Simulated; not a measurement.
Reaction (formal exchange of groups at a B–Si bond): `B[SiH](O)OC` + `OC1(F)CC1` → `BC1(O)CC1` + `CO[SiH](O)F`

Calculated with an electronic-structure code (gas phase, PBE0-D4/def2-TZVP geometries, no zero-point term in ΔE). CBS: MP2 limit from def2 TZ/QZ plus the TZ coupled-cluster correction, frozen cores. Functionals use def2-TZVPP. B3LYP here is the variant with VWN-RPA as its local correlation; programs differ in this. Each species was taken in one conformer, which may not be the lowest.

`B[SiH](O)OC`:

Cartesian coordinates in Å:
```
B -0.738 -0.640 2.087
Si -0.050 -0.712 0.199
O -1.123 -1.451 -0.816
O 0.212 0.873 -0.149
C 0.966 1.343 -1.244
H -1.833 -0.205 2.307
H -0.106 -1.012 3.032
H 1.206 -1.469 -0.052
H -2.037 -1.165 -0.759
H 1.841 0.711 -1.432
H 1.308 2.355 -1.022
H 0.355 1.371 -2.152
```

`OC1(F)CC1`:

Z-matrix (Å, degrees):
```
C
F 1 1.368
C 1 1.470 2 117.0
O 1 1.361 2 112.0 3 142.2
C 1 1.481 2 116.1 3 -70.7
H 3 1.082 1 117.4 2 145.5
H 3 1.082 1 117.3 2 -0.0
H 4 0.963 1 108.6 2 72.6
H 5 1.083 1 117.8 2 -144.8
H 5 1.082 1 117.7 2 1.9
```

`BC1(O)CC1`:

Z-matrix (Å, degrees):
```
C
B 1 1.981
C 1 1.514 2 91.7
C 1 1.672 2 47.6 3 35.5
H 1 1.082 2 87.8 3 -116.6
H 1 1.082 2 120.8 3 123.9
H 2 1.202 1 118.8 3 -140.3
H 2 1.194 1 100.8 3 85.3
H 3 1.083 1 114.7 2 -79.5
H 3 1.084 1 117.8 2 140.5
O 4 1.364 1 113.9 2 121.8
H 11 0.963 4 107.5 1 -103.3
```

`CO[SiH](O)F`:

Z-matrix (Å, degrees):
```
C
O 1 1.412
H 1 1.091 2 108.1
H 1 1.095 2 111.2 3 -119.0
H 1 1.094 2 111.3 3 119.4
Si 2 1.623 1 125.5 3 -176.0
F 6 1.595 2 107.9 1 49.5
O 6 1.619 2 108.8 1 170.5
H 6 1.471 2 114.0 1 -68.9
H 8 0.958 6 118.6 2 -39.6
```

```csv
level,ΔE (kcal/mol),difference from CCSD(T)/CBS
PBE-D4,-62.9,3.5
r2SCAN-D4,-66.0,0.4
PBE0-D4,-63.1,3.3
B3LYP-D4,-62.6,3.8
ωB97X-V,-61.0,5.4
ωB97M-V,-65.0,1.4
B2PLYP,-64.8,1.6
PBE,-62.4,4.0
r2SCAN,-65.9,0.5
PBE0,-62.8,3.6
B3LYP,-61.8,4.6
HF/def2-TZVPP,-57.2,9.2
MP2/def2-TZVPP,-70.2,-3.8
SCS-MP2/def2-TZVPP,-66.6,-0.2
CCSD/def2-TZVPP,-63.4,3.0
CCSD(T)/def2-TZVPP,-65.0,1.4
HF/def2-QZVPP,-58.0,8.4
MP2/def2-QZVPP,-71.3,-4.9
SCS-MP2/def2-QZVPP,-67.6,-1.2
HF/CBS(def2),-58.1,8.3
MP2/CBS(def2),-71.6,-5.2
CCSD/CBS(def2),-64.9,1.5
CCSD(T)/CBS,-66.4,0
```

Largest T1 diagnostic among the species: 0.012.

The D4 term adds −0.8 kcal/mol with B3LYP and −0.3 kcal/mol with PBE0; it sums over pairs of atoms, weighted by their polarisabilities, and B3LYP, whose exchange is more repulsive, gets the larger term. In def2-TZVPP, CCSD(T) changes the Hartree–Fock value by −7.8 kcal/mol (the triples alone add −1.6 kcal/mol) and MP2 changes it by −12.9 kcal/mol.

CCSD(T)/CBS has its own doubt, a few kJ/mol and more with outer-core shells, so smaller differences from it don't rank the levels.

Wall times of runs on species here (10 to 12 atoms): PBE0-D4/def2-TZVPP single point (4 runs), 1.6 to 2.5 s each; B3LYP-D4/def2-TZVPP single point (4 runs), 2.4 to 4.1 s each; wB97X-V/def2-TZVPP single point (4 runs), 4.2 to 7 s each; B97M-V/def2-TZVPP single point, 8 s; PBE0-D4/def2-TZVP relaxation (4 runs), 13 to 40 s each; PBE0-D4/def2-TZVP vibrational analysis, 1.8 min. They ran on 4 threads of various Arm Neoverse and Intel Xeon processors (where recorded). Some hosts were shared, and the program was a development build.
